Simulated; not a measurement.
# Reading a saddle point

A first-order saddle point of SiN2H5Cl, singlet, PBE0-D4/def2-TZVP, with one imaginary mode of 1262i cm⁻¹:

Si1  (-0.328, -0.704, 0.140)
N2  (0.165, 1.050, 0.459)
N3  (0.092, -0.395, -1.408)
H4  (0.396, 0.845, -0.706)
H5  (-1.704, -0.923, 0.640)
Cl6  (0.833, -1.862, 1.409)
H7  (0.960, 1.216, 1.064)
H8  (-0.562, 1.732, 0.639)
H9  (0.147, -0.959, -2.237)
(Å)

Program: an electronic-structure code. Basis: def2-TZVPP and def2-QZVPP. Cores are frozen in the correlated methods. Extrapolation: Hartree–Fock as exp(−7.88 √X), correlation as X^−2.97.

(1) Which contacts change along the imaginary mode, and what lies on either side? (A judgement: the text doesn't fix the answer.)

(2) Which side is lower, and how far does the saddle lie above each? (Judge from chemistry; the value comes from the calculation.)

The T1 diagnostic stays at or below 0.014.

Results:

(1) The calculation gives: The step is SiN₂H₅Cl ([NH2][SiH]([NH2])[Cl]) → SiNH₂Cl ([NH][SiH][Cl]) + NH₃ (still joined by a long Si–N bond), with the molecules in contact on both sides. Shortening one way: N2–H4; lengthening the same way: Si1–N2, N3–H4.
```tsv
pair	one side (Å)	saddle (Å)	other side (Å)
N2–H4	3.01	1.20	1.02
Si1–N2	1.70	1.85	1.92
N3–H4	1.01	1.46	2.28
```

(2) By the calculation: The side with Si1–N2, N3–H4 short is lower by 186.4 kJ/mol; the saddle lies 221.3 kJ/mol above it and 34.9 kJ/mol above the other (CCSD(T) at an estimated basis limit (MP2 extrapolated from triple and quadruple zeta, plus CCSD(T) − MP2 in triple zeta); electronic energies).

Labels in which every atom is bracketed show which atoms are joined, not bond orders.

For scale, one of the runs: CCSD(T)/def2-TZVPP, 216 basis functions, launched by `dft run in.yaml --threads 4 --pin off --events-out ev --progress --plain --max-ram 9574MiB`. Time: 110 s of wall clock on 4 CPU threads of an AMD EPYC; the host was shared. Peak host memory: 3.1 GiB.
